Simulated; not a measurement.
**Ligand exchange through a proton shuttle**

Start structure (SiH7O2F, singlet), relaxed at PBE0-D4/def2-TZVP:

| atom | x (Å) | y (Å) | z (Å) |
| --- | --- | --- | --- |
| Si1 | -0.7141 | 0.4863 | -1.4556 |
| H2 | 0.0428 | -0.8071 | -1.3037 |
| H3 | -0.6610 | 0.8597 | -2.8865 |
| H4 | -2.1134 | 0.1886 | -1.0473 |
| O5 | -0.0258 | 1.6874 | -0.5982 |
| H6 | 0.5719 | 0.0051 | 1.8153 |
| F7 | 0.2053 | 0.8664 | 2.0235 |
| H8 | 0.8790 | -1.3639 | 0.2764 |
| O9 | 1.0853 | -1.3557 | 1.2213 |
| H10 | 0.0163 | 1.5949 | 0.3661 |
| H11 | 0.7134 | -2.1616 | 1.5889 |

The step: SiH₄O ([OH][SiH3]) + H₂O + HF → SiH₃OF ([OH][SiH2][F]) + H₂O + H₂; bonds formed: Si1–F7, H2–H8, H6–O9; bonds broken: Si1–H2, H6–F7, H8–O9. Computed with an electronic-structure code (basis: def2-TZVPP and def2-QZVPP); correlated methods freeze the cores. Extrapolation: Hartree–Fock as exp(−7.88 √X), correlation as X^−2.97. Energies below are by CCSD(T) at an estimated basis limit (MP2 extrapolated from triple and quadruple zeta, plus CCSD(T) − MP2 in triple zeta).

Problem. What are the electronic barrier and the energy of the step, from the start structure to the end structure? (An estimate is asked for; the value comes from the calculation.)

Solution. Computed: Barrier 32.87 kcal/mol; step energy -21.08 kcal/mol (downhill); reverse barrier, their difference, 53.96 kcal/mol. Barrier and step energy count from the start structure, the reverse barrier from the end structure.

The saddle point: One imaginary mode of 836i cm⁻¹.
```json
{"pair": "Si1–F7", "start (Å)": "3.62", "saddle (Å)": "1.86", "end (Å)": "1.61"}
{"pair": "H2–H8", "start (Å)": "1.87", "saddle (Å)": "1.06", "end (Å)": "0.75"}
{"pair": "H6–O9", "start (Å)": "1.57", "saddle (Å)": "1.05", "end (Å)": "0.96"}
{"pair": "Si1–H2", "start (Å)": "1.51", "saddle (Å)": "1.65", "end (Å)": "4.22"}
{"pair": "H6–F7", "start (Å)": "0.96", "saddle (Å)": "1.38", "end (Å)": "2.33"}
{"pair": "H8–O9", "start (Å)": "0.97", "saddle (Å)": "1.17", "end (Å)": "2.59"}
```

Zero-point energy (harmonic, PBE0-D4): ZPE is 48.05 kcal/mol at the start and 46.81 kcal/mol at the saddle, so the barrier goes from 32.87 to 31.63 kcal/mol.

The T1 diagnostic stays at or below 0.012.

Labels in which every atom is bracketed show which atoms are joined, not bond orders.

For scale, one of the runs: CCSD(T)/def2-TZVPP, 233 basis functions, launched by `dft run in.yaml --threads 4 --pin off --events-out ev --progress --plain --max-ram 9574MiB`. Time: 30 s of wall clock on 4 CPU threads of an Intel Xeon 6975P-C; the host was shared. Peak host memory: 4.7 GiB.
